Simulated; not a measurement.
A nudged elastic band was laid between two geometries of CH$_{4}$BFSi (8 atoms, charge 0, multiplicity 1).

All numbers below come from RKS PBE0/def2-SVP.

```yaml
movable_images: 5
climbing_image: yes
spring: 5.0 eV/Å²
optimiser: quadratic models (default)
start_path: through a guess of the saddle point
force_threshold: 0.05 eV/Å
iteration_limit: 60
end_points: relaxed
```

Image 0:

```xyz
8
Properties=species:S:1:pos:R:3
B -0.070 1.654 -0.315
Si 0.537 -0.196 -0.409
C -0.271 -1.430 0.552
F -1.291 -1.190 1.360
H -0.997 1.900 0.417
H 0.444 2.541 -0.951
H 1.642 -0.784 -1.213
H 0.006 -2.495 0.559
```

Image 6:

```xyz
8
Properties=species:S:1:pos:R:3
B -0.071 1.654 -0.314
Si 0.539 -0.196 -0.411
C -0.270 -1.430 0.550
F -1.290 -1.186 1.358
H 0.443 2.543 -0.947
H -1.000 1.896 0.416
H 1.645 -0.786 -1.211
H 0.004 -2.495 0.559
```

Question: Which bonds break or form, and what moves?

Answer: No bond is made or broken. The dihedral H6–B1–Si2–C3 goes from -180 to 0°. The two ends are copies of one structure, up to a mirror image or an exchange of like atoms.

Question: Give the energies along the band, and the barrier.

Answer: It converged. The highest image is number 3 of 0 to 6, 0.45 eV above the ends, which have the same energy within 2 meV. A vibrational analysis at the climbing image gives one clearly imaginary mode, 431i cm⁻¹: a first-order saddle point.

```csv
image,path coordinate (Å),energy (eV),dihedral H6–B1–Si2–C3 (°)
0,0.00,0.00,-180
1,0.70,0.08,-146
2,1.40,0.30,-117
3,2.10,0.45,-90
4,2.80,0.30,-63
5,3.51,0.08,-33
6,4.21,0.00,0
```

Question: What is the geometry of the highest image?

Answer: 
```xyz
8
Properties=species:S:1:pos:R:3:forces:R:3
B -0.049 1.697 -0.288 0.02 -0.05 0.00
Si 0.566 -0.224 -0.245 -0.01 0.02 0.00
C -0.352 -1.514 0.459 0.01 0.03 -0.03
F -1.553 -1.351 1.032 -0.02 -0.02 0.02
H 0.224 2.455 0.610 0.00 0.01 0.01
H -0.694 2.122 -1.215 0.00 0.01 -0.01
H 1.873 -0.626 -0.830 0.00 0.00 0.00
H -0.015 -2.559 0.477 0.00 0.00 0.01
```

Question: What are the harmonic wavenumbers there?

Answer: 431i, 100, 165, 374, 445, 614, 616, 692, 739, 895, 923, 1151, 1206, 1385, 2266, 2596, 2700, 3180 cm⁻¹.

Time of the run: 120 s on 1 thread of Arm Neoverse V1, on a shared host, peak memory 0.25 GiB.
